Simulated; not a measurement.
Results of a calculation; reference values are marked as such.
The tin ion Sn7+, configuration [Ar] 3d10 4s2 4p4 4d7 5s2 (not the ground configuration).

Level of theory: Dirac Kohn-Sham, PBE, spin-unpolarised, spherical densities, point nucleus; open shells fill j = l - 1/2 first (a radial shooting solver on a logarithmic mesh with Libxc functionals).

Energy parts (eV):
total: -167541.086
kinetic: 176474.146
electron-nucleus: -401239.905
Hartree: 61583.700
exchange-correlation: -4359.027

Orbitals (lengths in bohr, moments of r in powers of bohr):
orbital  occ.  eigenvalue (eV)      <r>
1s1/2       2        -29134.16  0.02905
2s1/2       2        -4512.926   0.1251
2p1/2       2        -4224.733   0.1058
2p3/2       4        -3993.989   0.1112
3s1/2       2        -978.1451   0.3386
3p1/2       2        -861.0975   0.3293
3p3/2       4        -818.8144   0.3404
3d3/2       4        -612.1700   0.3116
3d5/2       6        -603.4225   0.3151
4s1/2       2        -256.6773   0.7917
4p1/2       2        -216.3116   0.8246
4p3/2       2        -207.8173   0.8485
4d3/2       4        -142.2017   0.9403
4d5/2       3        -140.7918   0.9483
5s1/2       2         -94.8982    1.699

The highest occupied level is 5s1/2 at -94.898 eV. Summed over all electrons, <r^2> = 20.55 bohr^2, which gives a Langevin (diamagnetic) susceptibility term of -16.3 x 10^-6 cm^3/mol. The density falls to 0.001 e/bohr^3 at r = 2.98 bohr.

Run on one thread of a shared host, so times are rough (Arm Neoverse V2): 0.13 s of CPU time, 0.13 s wall, 14 iterations on 2476 mesh points.
